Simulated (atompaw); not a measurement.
# Scattering properties, PAW (atompaw) potential for Sn (Z = 50)

```
Element                 : tin (Sn)
Generator               : atompaw 4.2.0.5
Type                    : PAW
Functional              : PBE
Relativity              : scalar-relativistic
Frozen core             : [Ar] 3d10 4s2
Valence charge          : 20
Reference configuration : 4p6 4d10 5s1.5 5p2.5
Partial waves           : 5s (bound); 5s channel at 1.1 Ry; 4p (bound); 5p (bound); 4d (bound); 4d channel at -1.6 Ry
Local potential         : bessel scheme, radius 1.45 bohr
Core correction         : smooth core density matched at 1.05 bohr
Augmentation charge     : besselshape compensation charge, radius 1.95 bohr; PAW radius 2.00 bohr; waves and projectors: bloechl
```

The phase is arctan(r·u′/u) with u = r·R(r), unwrapped; energies in Ry, scanned from -9 to 5 Ry. A pole is an energy at which the radial function vanishes at the test radius. The pseudo phase is shifted by a multiple of π to meet the all-electron one at the reference energy, and phase errors are pseudo minus all-electron; the curves can meet again beyond the range given. Levels narrower than the energy grid can be missing from the lists of poles.

```
channel  radius (bohr)  reference energy (Ry)  poles, all-electron  poles, pseudo  unbroken range about the reference energy with phases within 0.05 rad  phase error 1 Ry above the reference energy (rad)
      s           2.00                  -0.81                 3.61    -2.28, 3.65                                                             above -2.2                                             +0.000
      p           2.00                  -0.29                -6.56          -6.56                                                        the whole range                                             +0.001
      d           2.00                  -1.95                -1.56          -1.56                                                              below 3.1                                             +0.000
```

Note: ghost state, extra bound levels that the all-electron valence spectrum of the same l lacks: s at -31.5 eV. A true bound ghost makes a file unfit for plane-wave use.

Phases in the s channel:

| E (Ry) | all-electron | pseudo |
| --- | --- | --- |
| -9.00 | 1.398 | 4.523 |
| -8.52 | 1.386 | 4.516 |
| -8.04 | 1.376 | 4.508 |
| -7.56 | 1.367 | 4.500 |
| -7.08 | 1.356 | 4.490 |
| -6.60 | 1.345 | 4.479 |
| -6.12 | 1.332 | 4.466 |
| -5.64 | 1.317 | 4.452 |
| -5.16 | 1.299 | 4.434 |
| -4.68 | 1.277 | 4.412 |
| -4.20 | 1.250 | 4.385 |
| -3.72 | 1.216 | 4.349 |
| -3.24 | 1.170 | 4.301 |
| -2.76 | 1.106 | 4.231 |
| -2.28 | 1.009 | 1.153 |
| -1.80 | 0.851 | 0.858 |
| -1.32 | 0.565 | 0.566 |
| -0.84 | 0.050 | 0.050 |
| -0.36 | -0.567 | -0.567 |
| 0.12 | -0.972 | -0.972 |
| 0.60 | -1.191 | -1.191 |
| 1.08 | -1.319 | -1.319 |
| 1.56 | -1.400 | -1.400 |
| 2.04 | -1.458 | -1.457 |
| 2.52 | -1.501 | -1.500 |
| 3.00 | -1.535 | -1.534 |
| 3.48 | -1.564 | -1.562 |
| 3.96 | -1.589 | -1.586 |
| 4.44 | -1.612 | -1.607 |
| 4.92 | -1.633 | -1.627 |

Run time: the atompaw run behind this took 2.9 s (wall time) on one thread (processor not recorded).
